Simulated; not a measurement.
Consider the formal exchange of groups at a C–O bond: `C=COB(O)Cl` + `NC[SeH]` → `C=CC(N)[SeH]` + `OB(O)Cl`.

Program: an electronic-structure code. Geometries: PBE0-D4/def2-TZVP. ΔE: electronic, gas phase. CCSD(T)/CBS is the MP2 limit (def2-TZVPP, def2-QZVPP) plus CCSD(T) − MP2 in def2-TZVPP, frozen cores. DFT in def2-TZVPP. For Se outer-core shells are correlated without core-valence functions, which leaves a few kJ/mol of doubt a bond. Scalar relativity is left out up to krypton. One conformer a species, not always the lowest.

`C=COB(O)Cl`:

Z-matrix (Å, degrees):
```
C
C 1 1.321
H 1 1.081 2 119.6
H 1 1.083 2 121.4 3 -179.9
O 2 1.367 1 121.1 3 180.0
H 2 1.085 1 123.6 3 -0.0
B 5 1.353 2 122.4 1 179.7
O 7 1.353 5 121.6 2 -0.1
Cl 7 1.768 5 117.2 2 179.9
H 8 0.959 7 113.4 5 180.0
```

`NC[SeH]`:

```xyz
8

N     0.000   -1.171   -0.127
C    -0.468    0.182    0.023
Se    0.520    1.435   -1.116
H    -0.587   -1.812    0.396
H     0.950   -1.270    0.206
H    -0.428    0.603    1.033
H    -1.499    0.246   -0.326
H     1.511    1.787   -0.091
```

`C=CC(N)[SeH]`:

Z-matrix (Å, degrees):
```
C
C 1 1.486
Se 1 1.976 2 110.8
N 1 1.443 2 110.4 3 -120.5
H 1 1.099 2 109.4 3 111.7
C 2 1.326 1 124.0 3 -112.7
H 2 1.087 1 115.1 3 68.6
H 3 1.469 1 93.5 2 -69.2
H 4 1.014 1 110.3 2 -61.2
H 4 1.012 1 111.1 2 177.9
H 6 1.086 2 121.4 1 0.9
H 6 1.083 2 121.5 1 -180.0
```

`OB(O)Cl`:

Z-matrix (Å, degrees):
```
B
O 1 1.349
Cl 1 1.771 2 118.0
O 1 1.357 2 121.0 3 180.0
H 2 0.962 1 112.0 3 -180.0
H 4 0.960 1 113.5 2 -180.0
```

CCSD(T)/CBS gives -13.3 kcal/mol.

Problem. Another level gave -15.0 kcal/mol. Which?
A. PBE-D4/def2-TZVPP
B. CCSD(T)/def2-TZVPP
C. HF/def2-TZVPP
D. MP2/def2-TZVPP

Solution. D. MP2/def2-TZVPP -15.0, PBE-D4 -11.2, HF/def2-TZVPP -9.1, CCSD(T)/def2-TZVPP -12.9 kcal/mol.

Largest T1 diagnostic among the species: 0.012.

The D4 term adds −1.5 kcal/mol with B3LYP and −0.8 kcal/mol with PBE0; it sums over pairs of atoms, weighted by their polarisabilities, and B3LYP, whose exchange is more repulsive, gets the larger term. In def2-TZVPP, CCSD(T) changes the Hartree–Fock value by −3.8 kcal/mol (the triples alone add −0.5 kcal/mol) and MP2 changes it by −5.8 kcal/mol.

B3LYP here is the variant with VWN-RPA as its local correlation; programs differ in this.

CCSD(T)/CBS has its own doubt, a few kJ/mol and more with outer-core shells, so smaller differences from it don't rank the levels.

Wall-clock times of runs on species here (6 to 12 atoms): PBE-D4/def2-TZVPP single point (4 runs), 1.2 to 8.5 s each on 2 to 4 threads; PBE0-D4/def2-TZVPP single point (4 runs), 1.4 to 10 s each on 2 to 4 threads; MP2/def2-QZVPP single point (4 runs), 18 to 43 s each on 2 to 4 threads; PBE0-D4/def2-TZVP relaxation (4 runs), 19 to 71 s each on 2 to 4 threads; CCSD(T)/def2-TZVPP single point (4 runs), 85 s to 2.5 min each on 2 to 4 threads; PBE0-D4/def2-TZVP vibrational analysis (2 runs), 1.9 to 4 min each on 2 threads. They ran on various AMD EPYC and Arm Neoverse processors (where recorded). Some hosts were shared, and the program was a development build.
